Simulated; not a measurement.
A set of 12 reactions (ligand exchange), with CCSD(T)/CBS values in kJ/mol:

```tsv
reaction	ΔE
`CB1[SiH2][SiH2]1` + H–F → `FB1[SiH2][SiH2]1` + CH₄	-93.4
`C[Se][Al]([Cl])[Cl]` + H₂Se → `[Cl][Al]([Cl])[SeH]` + `C[SeH]`	-2.2
`CO[SiH2][Si](O)(O)F` + HCl → `CO[SiH2]Cl` + `O[SiH](O)F`	-129.9
`[SiH3][O][In]([SH])[O][SiH3]` + HCl → `[SiH3][O][In]([SH])[Cl]` + `O[SiH3]`	-66.0
`[CH3][SnH2][CH2][SiH3]` + `O[SiH2][AlH2]` → `[AlH2][SiH2]O[SiH3]` + `[CH3][SnH2][CH3]`	-96.0
`NCBO` + CH₃NH₂ → `CNBCN` + H₂O	10.7
`B/C=C1\O[SiH2]1` + `[AsH3]` → `B[AsH2]` + `C=C1O[SiH2]1`	15.4
`C[SiH2][Al]([F])[F]` + `BS` → `B[S][Al]([F])[F]` + `C[SiH3]`	-99.8
`[CH3][Ti]([F])([F])[F]` + H–F → `[F][Ti]([F])([F])[F]` + CH₄	-176.5
`[OH][Zr]([OH])([OH])[SH]` + HCl → `[OH][Zr]([OH])([SH])[Cl]` + H₂O	-43.0
`C[N](C)[In]([NH2])[OH]` + NH₃ → `C[N](C)[In]([NH2])[NH2]` + H₂O	20.5
`C[CH2][Al]([NH2])[CH](C)C` + NH₃ → `C[CH2][Al]([NH2])[NH2]` + `CCC`	-111.4
```

Gas-phase electronic energies from the program, PBE0-D4/def2-TZVP geometries. CCSD(T)/CBS adds triple-zeta CCSD(T) − MP2 to the extrapolated MP2 energy (def2 sets, frozen cores). This one scheme is used for every species. DFT in def2-TZVPP. def2 core potentials past Kr. For As, In, Se, Sn, Ti, Zr outer-core shells are correlated without core-valence functions, which leaves a few kJ/mol of doubt a bond. Scalar relativity is left out up to krypton. Each species was taken in one conformer, which may not be the lowest. Close contacts that the SMILES don't draw, and that count in the energies: H···Al 1.92 Å in `B[S][Al]([F])[F]`.

Q: Give the mean, mean absolute and largest difference (level minus CCSD(T)/CBS, kJ/mol) for: PBE-D4, r2SCAN-D4, PBE0-D4, ωB97M-V, PBE, r2SCAN, PBE0, HF/def2-TZVPP, MP2/def2-TZVPP, HF/def2-QZVPP, MP2/def2-QZVPP, SCS-MP2/def2-QZVPP, HF/CBS(def2), CCSD/CBS(def2). (Estimate.)

A: The calculation gave: 
```csv
level,mean,mean absolute,largest
PBE-D4,3.4,9.4,-22.7
r2SCAN-D4,-2.7,6.6,-28.8
PBE0-D4,1.1,6.4,-13.5
ωB97M-V,-1.0,5.2,-15.1
PBE,1.6,10.0,-25.7
r2SCAN,-3.3,7.2,-29.6
PBE0,-0.6,6.9,-16.2
HF/def2-TZVPP,-9.8,15.5,-37.8
MP2/def2-TZVPP,-1.6,3.9,-13.6
HF/def2-QZVPP,-10.2,15.6,-38.1
MP2/def2-QZVPP,-1.7,3.8,-10.2
SCS-MP2/def2-QZVPP,-2.2,3.6,-9.5
HF/CBS(def2),-10.2,15.6,-38.1
CCSD/CBS(def2),-0.9,2.4,-4.8
```

The largest T1 diagnostic in the set is 0.023, for `[F][Ti]([F])([F])[F]` (customary mark 0.02).

CCSD(T)/CBS is a level of theory with its own doubt, and the functionals carry their triple-zeta basis error, so these figures describe this set and don't rank the functionals.

Wall times of runs on species here (2 to 21 atoms): PBE-D4/def2-TZVPP single point (41 runs), 0.2 to 11 s each on 2 to 4 threads, plus one NVIDIA H100 GPU for 6 of the runs; B97M-V/def2-TZVPP single point (32 runs), 0.45 to 19 s each on 2 to 4 threads, plus one NVIDIA H100 GPU for 3 of the runs; MP2/def2-QZVPP single point (30 runs), 3.3 to 31 s each on 2 to 4 threads, plus one NVIDIA H100 GPU for 8 of the runs; PBE0-D4/def2-TZVP vibrational analysis (31 runs), 0.8 s to 3.1 min each on 2 to 4 threads, plus one NVIDIA H100 GPU for 2 of the runs. They ran on various AMD EPYC, Arm Neoverse and Intel Xeon processors (where recorded). Some hosts and some GPUs were shared, so the times are rough. The program was a development build.
